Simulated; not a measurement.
Reactions of C₂H₇GeNSi, SMILES `N=C=C[SiH2][GeH3]`.

Program: an electronic-structure code. Geometries: PBE0-D4/def2-TZVP. ΔE: electronic, gas phase. CBS: MP2 limit from def2 TZ/QZ plus the TZ coupled-cluster correction, frozen cores. This one scheme is used for every species. For Ge outer-core shells are correlated without core-valence functions, which leaves a few kJ/mol of doubt a bond. Scalar relativity is left out up to krypton. One conformer a species, not always the lowest.

Question: Order these by ΔE at CCSD(T)/CBS, lowest first. (Best estimate.)
A. `N=C=C[SiH2][GeH3]` + NH₃ → `[NH2][GeH3]` + `N=C=C[SiH3]`
B. `N=C=C[SiH2][GeH3]` + `N=C(O)F` → `F[SiH2][GeH3]` + `N=C=CC(=N)O`
C. `N=C=C[SiH2][GeH3]` + H–F → `[F][GeH3]` + `N=C=C[SiH3]`
D. `N=C=C[SiH2][GeH3]` + `[SiH3][SiH2][SiH2][SiH3]` → `[SiH3][SiH2][SiH2][SiH2][GeH3]` + `N=C=C[SiH3]`
E. `N=C=C[SiH2][GeH3]` + `O[SiH2]O` → `O[SiH2][O][GeH3]` + `N=C=C[SiH3]`
F. `N=C=C[SiH2][GeH3]` + CH₃OH → `CO[SiH2][GeH3]` + `C=C=N`

Answer: B (-1.30 eV), F (-0.61 eV), C (-0.31 eV), E (-0.18 eV), D (-0.10 eV), A (+0.24 eV).

Largest T1 diagnostic: 0.015, for `N=C=CC(=N)O`.

Wall-clock times of runs on species here: PBE0-D4/def2-TZVP vibrational analysis (14 runs), 1.2 s to 3.4 min each. They ran on 2 to 4 threads of various AMD EPYC, Arm Neoverse and Intel Xeon processors (where recorded). Some shared hosts; development build.
